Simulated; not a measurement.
Results of a calculation; reference values are marked as such.
Pu V, configuration [Rn] 5f4. Code: a radial shooting solver on a logarithmic mesh with Libxc functionals. Model: scalar-relativistic Kohn-Sham, PBE, spin-polarised, spherical densities, point nucleus; open shells are filled with parallel spins first (spin-orbit coupling, left out, can overturn this in heavy ions).

Normalised radial functions P(r) = r R(r), r in bohr:

| r | 5f up |
|---|---|
| 0.000714 | 0.0000 |
| 0.00096 | 0.0000 |
| 0.00128 | 0.0000 |
| 0.001721 | 0.0000 |
| 0.002296 | 0.0000 |
| 0.003087 | 0.0000 |
| 0.004117 | 0.0000 |
| 0.005535 | 0.0000 |
| 0.007383 | 0.0000 |
| 0.009926 | 0.0001 |
| 0.01324 | 0.0004 |
| 0.0178 | 0.0012 |
| 0.02374 | 0.0031 |
| 0.03192 | 0.0083 |
| 0.04257 | 0.0204 |
| 0.05723 | 0.0483 |
| 0.07633 | 0.1025 |
| 0.1026 | 0.1989 |
| 0.1369 | 0.3295 |
| 0.184 | 0.4577 |
| 0.2455 | 0.4842 |
| 0.3274 | 0.3143 |
| 0.4402 | -0.0819 |
| 0.5871 | -0.5545 |
| 0.7893 | -0.9032 |
| 1.053 | -0.9638 |
| 1.415 | -0.7775 |
| 1.888 | -0.4927 |
| 2.538 | -0.2315 |
| 3.385 | -0.0788 |
| 4.551 | -0.0157 |

5f up: eigenvalue -44.174 eV, 1 radial node at r = 0.418 bohr, <r> = 1.22 bohr, 90 % of the charge inside 1.90 bohr.

Run time: the calculation behind this took 0.46 s (wall time) on one thread (processor not recorded).
